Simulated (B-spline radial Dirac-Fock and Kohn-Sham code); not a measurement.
The computed values come from a radial B-spline solver: Dirac-Fock (average of configuration) total-energy differences with a finite nucleus, the Breit interaction including its frequency dependence, and self-energy and vacuum-polarisation corrections. Free atoms and ions in their tabulated ground configurations, energies from the vacuum level.

Q: Order these levels by binding energy, lowest first.
A. Re⁶⁺ 2p1/2
B. Sg⁴⁺ 2p3/2
C. Ts 3s
D. Pu⁷⁺ 2p1/2
E. Re⁵⁺ 2s
F. Np³⁺ 2p1/2

A: A (12053.0 eV), C (12316.3 eV), E (12610.5 eV), F (21631.3 eV), D (22370.6 eV), B (23967.0 eV).
